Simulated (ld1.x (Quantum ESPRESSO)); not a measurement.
**How hard is this zirconium PAW potential?**

```
Element                 : Zr
Generator               : ld1.x (Quantum ESPRESSO) 7.5
Type                    : PAW
Functional              : BLYP
Relativity              : scalar-relativistic
Frozen core             : [Ar] 3d10
Valence charge          : 12
Reference configuration : 4s2 4p6 4d2 5s2 5p0
Partial waves           : 4s (bound): rcut 1.55, rcutus 1.75 bohr; 5s (bound): rcut 1.55, rcutus 1.75 bohr; 4p (bound): rcut 1.85, rcutus 2.15 bohr; 5p (bound, empty): rcut 1.85, rcutus 2.15 bohr; 4d (bound): rcut 2.30, rcutus 2.65 bohr; 4d channel at 0.6 Ry: rcut 2.30, rcutus 2.65 bohr
Local potential         : all-electron potential smoothed inside 2.60 bohr (lloc = -1)
Core correction         : Bessel-smoothed model core inside 0.80 bohr
Augmentation charge     : BESSEL, radius 1.35 bohr
```

The pseudo-atom Hamiltonian at the reference potential is diagonalised in spherical Bessel functions j_l(qr) that vanish at 20 bohr, with q² up to the cutoff. All-electron valence levels (Ry): 4s -3.9906, 5s -0.3161, 4p -2.3689, 5p -0.0987, 4d -0.2518.

Problem. How do the lowest levels (Ry) of each channel move with the cutoff, and are there ghosts?

Solution.

| cutoff (Ry) | s #1 | s #2 | s #3 | p #1 | p #2 | d #1 | f #1 | f #2 | Σ f·Δε (mRy) |
| --- | --- | --- | --- | --- | --- | --- | --- | --- | --- |
| 8 | -3.8946 | -0.2938 | 0.0003 | -2.2682 | -0.0736 | -0.2277 | 0.0942 | 0.2137 | 890.4 |
| 10 | -3.9488 | -0.3033 | -0.0009 | -2.3266 | -0.0787 | -0.2443 | 0.0942 | 0.2137 | 379.5 |
| 15 | -3.9857 | -0.3123 | -0.0020 | -2.3664 | -0.0871 | -0.2517 | 0.0942 | 0.2137 | 34.5 |
| 18 | -3.9900 | -0.3148 | -0.0023 | -2.3683 | -0.0905 | -0.2518 | 0.0942 | 0.2137 | 9.0 |
| 25 | -3.9903 | -0.3160 | -0.0024 | -2.3687 | -0.0979 | -0.2520 | 0.0942 | 0.2137 | 3.3 |
| 30 | -3.9904 | -0.3163 | -0.0025 | -2.3689 | -0.0986 | -0.2520 | 0.0942 | 0.2137 | 1.2 |
| 40 | -3.9906 | -0.3164 | -0.0025 | -2.3689 | -0.0987 | -0.2520 | 0.0942 | 0.2137 | 0.4 |
| 45 | -3.9906 | -0.3164 | -0.0025 | -2.3689 | -0.0987 | -0.2520 | 0.0942 | 0.2137 | 0.3 |
| 400 | -3.9906 | -0.3164 | -0.0025 | -2.3690 | -0.0988 | -0.2520 | 0.0942 | 0.2137 | 0.0 |

Result: no extra level below or beside the all-electron valence levels (s, p, d, f tested); 10 mRy is reached at 18 Ry and 1 mRy at 35 Ry.

The run behind this took 2.3 s on one thread (processor not recorded).
